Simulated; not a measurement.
The numbers below are computed, except where a source is named.
Q: The mean radii <r> (bohr) of the occupied orbitals of an atom or ion are listed with their occupations. Code: a radial shooting solver on a logarithmic mesh with Libxc functionals. Model: scalar-relativistic Kohn-Sham, BLYP, spin-polarised, spherical densities, finite nucleus; Fermi nuclear charge, rms radius of each element as measured or else 0.836 A^(1/3) + 0.57 fm.

| orbital | occ. | <r> |
|---|---|---|
| 1s | 2 | 0.009809 |
| 2s | 2 | 0.04119 |
| 2p | 6 | 0.04155 |
| 3s | 2 | 0.1076 |
| 3p | 6 | 0.1173 |
| 3d | 10 | 0.1083 |
| 4s | 2 | 0.2295 |
| 4p | 6 | 0.2577 |
| 4d | 10 | 0.2663 |
| 4f | 14 | 0.2527 |
| 5s | 2 | 0.4530 |
| 5p | 6 | 0.5246 |
| 5d | 10 | 0.5921 |
| 6s | 2 | 0.9271 |
| 5f | 14 | 0.7095 |
| 6p | 6 | 1.166 |
| 7s | 2 | 2.473 |
| 6d | 10 | 1.757 |

Name the element and its charge.

A: Z = 112, copernicium, charge 0: Cn in [Ar] 3d(up 5, down 5) 4s2 4p6 4d10 4f14 5s2 5p6 5d10 5f14 6s2 6p6 6d10 7s2. The 1s radius gives Z: for a bare nucleus <r> = (2 gamma + 1)/(2Z) with gamma = sqrt(1 - (Z/c)^2), 0.009609 bohr for Z = 112, and screening makes it slightly larger (0.009809 here). The occupations add up to 112, and the charge is Z minus that.

The run behind this needed 0.34 s (wall time) on one thread (processor not recorded).
